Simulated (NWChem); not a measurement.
```json
[
 {"": "A", "SMILES": "CO[Si]C", "formula": "C2H6OSi, singlet", "geometry optimised at": "B3LYP/6-31G* (spherical d)"},
 {"": "B", "SMILES": "[Cl][Pb][Br]", "formula": "PbBrCl, singlet", "geometry optimised at": "PBE0/def2-SVP"},
 {"": "C", "SMILES": "FB(I)O", "formula": "BHOIF", "geometry optimised at": "PBE0/def2-SVP"},
 {"": "D", "SMILES": "C=COC", "formula": "C3H6O", "geometry optimised at": "PBE0/def2-SVP"}
]
```

**Question.** Rank by lowest singlet excitation energy, lowest first, as NWChem gives it at B3LYP/def2-SVP, TDA; def2 core potentials past Kr. Flexible species stand in one conformer each, which need not be the lowest.

**Answer.** B (3.24 eV), A (3.62 eV), C (6.18 eV), D (6.82 eV)
